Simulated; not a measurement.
Reactions of C$_{2}$H$_{8}$AlB, SMILES `CB[CH2][AlH2]`.

Calculated with an electronic-structure code (gas phase, PBE0-D4/def2-TZVP geometries, no zero-point term in ΔE). CCSD(T)/CBS is the MP2 limit (def2-TZVPP, def2-QZVPP) plus CCSD(T) − MP2 in def2-TZVPP, frozen cores. This one scheme is used for every species. Double bonds are as drawn, so ΔE can hold a change between cis and trans. Functionals use def2-TZVPP. def2 core potentials past Kr. For Br, Te outer-core shells are correlated without core-valence functions, which leaves a few kJ/mol of doubt a bond. Scalar relativity is left out up to krypton. Each species was taken in one conformer, which may not be the lowest. Close contacts that the SMILES don't draw, and that count in the energies: Cl···Al 2.50 Å in `[CH3][Al]([CH3])[CH2]Cl`; Cl···Al 2.50 Å in `[CH3][Al]([AlH2])[CH2]Cl`.

```csv
reaction,PBE-D4 (kJ/mol),MP2/CBS(def2) (kJ/mol),r2SCAN-D4 (kJ/mol),ωB97X-V (kJ/mol)
`CB[CH2][AlH2]` + `F/C=C/Br` → `CB/C=C/Br` + `F[CH2][AlH2]`,42,40,44,42
`CB[CH2][AlH2]` + `CCCS` → `CCC[S][AlH2]` + `CBC`,-84,-88,-88,-86
`CB[CH2][AlH2]` + `B1[SiH2]S1` → `CB1[SiH2]S1` + `B[CH2][AlH2]`,-6,-5,-5,-4
`CB[CH2][AlH2]` + `OP[SiH3]` → `O[P]([AlH2])[SiH3]` + `CBC`,-21,-12,-17,-14
`CB[CH2][AlH2]` + `[CH3][Al]([CH3])[CH2]Cl` → `[CH3][Al]([AlH2])[CH2]Cl` + `CBCC`,75,95,89,78
`CB[CH2][AlH2]` + `BNC` → `BN(C)BC` + `[CH3][AlH2]`,-46,-59,-51,-56
`CB[CH2][AlH2]` + H₂Te → `CB[TeH]` + `[CH3][AlH2]`,-39,-46,-38,-34
`CB[CH2][AlH2]` + H₂O → `CBCO` + `[AlH3]`,134,152,137,125
`CB[CH2][AlH2]` + `BN[SiH2][SiH3]` → `BN(C)[SiH2][SiH3]` + `B[CH2][AlH2]`,76,77,81,74
`CB[CH2][AlH2]` + `N[SiH2]O[SiH3]` → `[AlH2][NH][SiH2]O[SiH3]` + `CBC`,-68,-77,-75,-77
```

(1) Give the CCSD(T)/CBS values in the same order. (An estimate is asked.)

Largest T1 diagnostic: 0.017, for `B1[SiH2]S1`.

## Answers

(1) Computed: 39, -86, -3, -13, 82, -57, -42, 142, 75, -77 kJ/mol.

Wall times of runs on species here (3 to 15 atoms): PBE-D4/def2-TZVPP single point (27 runs), 0.25 to 7 s each; r2SCAN-D4/def2-TZVPP single point (27 runs), 0.45 to 16 s each; MP2/def2-QZVPP single point (23 runs), 4.6 to 68 s each; PBE0-D4/def2-TZVP vibrational analysis (21 runs), 0.8 s to 8.1 min each. They ran on 2 to 4 threads of various AMD EPYC, Arm Neoverse and Intel Xeon processors (where recorded). Some hosts were shared, and the program was a development build.
